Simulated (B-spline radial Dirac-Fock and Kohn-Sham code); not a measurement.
**Ionisation of each subshell: Ru⁷⁺**

System: Ru⁷⁺, configuration 1s2 2s2 2p6 3s2 3p6 3d10 4s2 4p6 4d1, inside a Watson sphere of charge -7 and radius 2.2 Å (a model of the Madelung potential; inside it an electron's potential energy is raised by 45.8 eV); nuclear rms radius 4.4809 fm (A = 102).

The run's input, task.json:

```json
{"items": [{
  "Z": 44,
  "q": 7,
  "cfg": [[1, 0, 2], [2, 0, 2], [2, 1, 6], [3, 0, 2], [3, 1, 6], [3, 2, 10], [4, 0, 2], [4, 1, 6], [4, 2, 1]],
  "A": 102,
  "rrms": 4.4809,
  "watson": [-7, 2.2],
  "do": ["binding"]
}]}
```

Run with: `python xray_run.py task.json out`

Method: relaxed Dirac-Fock hole states (ΔSCF) with Breit and QED corrections and a finite nucleus. Computed with a B-spline atomic structure program. No correlation. Energies are counted from the vacuum level.

All terms are in eV, carry their sign (relaxation lowers the binding energy) and add up to the binding energy; ⟨r⟩ is the mean radius of the orbital in the initial state.

| subshell | −ε (Koopmans) | relaxation | Gaunt | retardation | self-energy | vacuum polarisation | binding energy | ⟨r⟩ (bohr) |
| --- | --- | --- | --- | --- | --- | --- | --- | --- |
| 1s | 22319.3 | -54.33 | -45.68 | 3.47 | -23.98 | 2.87 | 22201.6 | 0.033 |
| 2s | 3348.1 | -25.58 | -3.85 | 0.19 | -2.80 | 0.31 | 3316.3 | 0.145 |
| 2p1/2 | 3088.6 | -28.60 | -6.99 | 0.77 | 0.25 | -0.01 | 3054.0 | 0.124 |
| 2p3/2 | 2956.9 | -27.76 | -5.00 | 0.88 | -0.01 | -0.02 | 2925.0 | 0.128 |
| 3s | 679.4 | -7.24 | -0.49 | 0.01 | -0.53 | 0.06 | 671.3 | 0.399 |
| 3p1/2 | 577.4 | -7.53 | -0.97 | 0.10 | 0.05 | 0.00 | 569.1 | 0.393 |
| 3p3/2 | 554.2 | -7.23 | -0.62 | 0.13 | 0.01 | 0.00 | 546.5 | 0.403 |
| 3d3/2 | 374.8 | -8.31 | -0.21 | 0.01 | 0.05 | 0.00 | 366.3 | 0.380 |
| 3d5/2 | 370.3 | -8.18 | -0.06 | 0.01 | 0.04 | 0.00 | 362.1 | 0.383 |
| 4s | 153.1 | -0.95 | -0.08 | 0.00 | -0.10 | 0.01 | 152.0 | 0.980 |
| 4p1/2 | 117.3 | -0.90 | -0.15 | 0.02 | 0.01 | 0.00 | 116.2 | 1.038 |
| 4p3/2 | 113.2 | -0.85 | -0.09 | 0.02 | 0.00 | 0.00 | 112.3 | 1.059 |
| 4d | 64.47 | -0.52 | 0.00 | 0.00 | 0.01 | 0.00 | 63.96 | 1.229 |

For the deepest level, K (1s), the Breit terms make up -0.190 % of the binding energy, QED -0.095 % and orbital relaxation -0.245 %.

Spin-orbit splittings: 2p 129.0 eV, 3p 22.58 eV, 3d 4.20 eV, 4p 3.98 eV.
